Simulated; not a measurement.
Spin states of W(O)2(OH)2, started from a rough parent molecule geometry. Each multiplicity (1, 3) was relaxed separately from this start (or a copy with other small noise):

```xyz
7

W      0.4246    -0.0133     0.0468
O      1.5755     0.8036    -0.9505
O      1.1948    -0.8164     1.3443
O     -0.5320    -1.2343    -0.9549
H     -0.7511    -1.9738    -1.5253
O     -0.7375     1.2419     0.7612
H     -1.1742     1.9923     1.2784
```

Charge 0. Energies are electronic, without zero-point terms. Runs at multiplicity 5 are not shown (unconverged, doubtful or too high), so this orders the listed states alone. The multiplicity alone is fixed; the spatial state is the one that the search reached.

Task: What spin state does PBE0/def2-TZVP with def2 ECPs (unrestricted) prefer here?

Result: Singlet < triplet. The singlet lies lowest; the triplet follows 83.3 kcal/mol above it.

```csv
state,ΔE (kcal/mol),<S²>,point group,bonding,Hessian
singlet,0.0,0.00,C2,"same bonds, tetrahedral",minimum
triplet,83.3,2.01,C1,"same bonds, four-coordinate with largest angles of 118° and 117°",minimum
```

- singlet: distances W1–O2 1.704 Å, W1–O3 1.705 Å, W1–O4 1.882 Å, W1–O6 1.882 Å; angles at W1 109, 109, 109, 110, 110, 111°.
- triplet: distances W1–O2 1.694 Å, W1–O3 1.925 Å, W1–O4 1.909 Å, W1–O6 1.877 Å; angles at W1 74, 111, 114, 117, 117, 118°.

Spin–orbit coupling is left out, which matters for heavy atoms.
